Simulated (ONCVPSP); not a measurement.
## How hard is this fermium (Fm) ONCV potential?

ONCVPSP 4.0.1 input, shortened (lines: element, Z, core and valence counts, functional; n l f; lmax; l rc ep ncon nbas qcut; lloc lpopt rc5 dvloc0; l nproj debl; icmod fcfact rcfact), PBE, fully relativistic:

```
  Fm 100.00   14    5        4      upf
    1    0    2.00
    2    0    2.00
    2    1    6.00
    3    0    2.00
    3    1    6.00
    3    2   10.00
    4    0    2.00
    4    1    6.00
    4    2   10.00
    4    3   14.00
    5    0    2.00
    5    1    6.00
    5    2   10.00
    5    3   11.00
    6    0    2.00
    6    1    6.00
    6    2    1.00
    7    0    1.75
    7    1    0.25
    2
    0    2.30    0.00    4    8    6.30
    1    2.90    0.00    3    7    4.50
    2    3.90    0.00    3    8    3.90
    4    5    2.05    0.00
    0    3    3.70
    1    2    0.80
    2    3    3.60
    0    0.00    0.00
```

Open shells are filled in proportion to 2j + 1.

Problem. For each optimised wave give the share of its norm inside rc, the residual kinetic energy above qcut (Ha) and the cutoffs (Ha) for errors of 10, 1, 0.1 and 0.01 mHa per electron.

Solution.

```csv
wave,norm inside rc,residual KE,10 mHa,1 mHa,0.1 mHa,0.01 mHa
6s,0.986,5.4e-08,8.1,11.6,14.2,16.1
7s,0.124,2.3e-07,6.1,11.2,14.4,16.7
s projector 3,0.138,6.4e-05,12.1,16.2,19.7,33.1
6p j=3/2,0.968,1.4e-07,4.8,6.3,7.6,8.6
7p j=3/2,0.043,4.8e-08,2.9,4.7,6.2,7.2
6p j=1/2,0.994,2.6e-06,6.0,7.4,8.6,9.6
7p j=1/2,0.114,1.2e-06,4.5,6.4,8.0,9.1
6d j=5/2,0.714,1.5e-07,3.5,4.7,5.6,6.5
d projector 2 j=5/2,0.198,6.1e-05,5.8,6.8,7.8,24.9
d projector 3 j=5/2,0.158,1.5e-01,18.2,27.6,47.7,92.9
6d j=3/2,0.790,2.6e-07,3.7,4.9,5.8,6.7
d projector 2 j=3/2,0.201,7.3e-05,6.0,6.9,7.9,29.7
d projector 3 j=3/2,0.161,1.5e-01,19.0,28.8,51.6,not reached
```

The occupied waves need 12 Ha and 14 Ha for 1 and 0.1 mHa. 2 of 4 tests not solved or not reliable.

Run time: the ONCVPSP run behind this took 8.5 s of wall time on one thread (processor not recorded).
